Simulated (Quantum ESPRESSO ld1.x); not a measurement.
Am XXXIII, 63 electrons, occupied as [Kr] 4d10 4f14 5s2 5p1. Method: scalar-relativistic Kohn-Sham, LDA (Slater exchange, VWN5 correlation), spin-polarised, spherical densities, point nucleus; open shells are filled with parallel spins first; computed with ld1.x of Quantum ESPRESSO 7.5.

X-ray form factor f0, the Fourier transform of the density (f0(0) = 63):

| sin(theta)/lambda (1/angstrom) | f0 (electrons) |
|---|---|
| 0.05 | 62.899 |
| 0.1 | 62.598 |
| 0.15 | 62.102 |
| 0.2 | 61.419 |
| 0.25 | 60.561 |
| 0.3 | 59.539 |
| 0.4 | 57.072 |
| 0.5 | 54.158 |
| 0.6 | 50.945 |
| 0.8 | 44.174 |
| 1 | 37.664 |
| 1.25 | 30.660 |
| 1.5 | 25.194 |
| 2 | 18.287 |

Cost: the calculation behind this took 0.98 s on one thread (processor not recorded).
